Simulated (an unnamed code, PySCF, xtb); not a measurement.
Lewis adduct: BFH2 (SMILES BF) (first 4 atoms) with H2O (SMILES O); geometry from B3LYP-D3(BJ)/def2-TZVP.
(charge 0, multiplicity 1):
```xyz
7

B     -0.3208     0.5431     1.3224
F     -0.5859    -0.6921     0.7760
H      0.7139     1.0478     0.9814
H     -1.2811     1.2327     1.5314
O      0.1006     0.1106     2.9965
H      0.8454    -0.5068     2.9704
H     -0.6474    -0.3673     3.3822
```

Interaction energies are E(AB) − E(A) − E(B) at the monomers' geometry in the complex; basis-set methods are counterpoise corrected. Rows marked so take none.

Rows in 6-31G* carry no dispersion term and start afresh at each structure (6-31G* with six Cartesian d functions).

Codes used: the unnamed code with Gaussian orbitals; PySCF for 6-31G* rows; xtb for the GFN methods.

**Question.** What interaction energy does CAM-B3LYP/def2-TZVPPD give?

**Answer.** -73 kJ/mol

**Question.** What is the computed interaction energy (GFN2-xTB)?

**Answer.** -78 kJ/mol

**Question.** Give the interaction energy at the level B3LYP/6-31G* (no counterpoise).

**Answer.** -85 kJ/mol
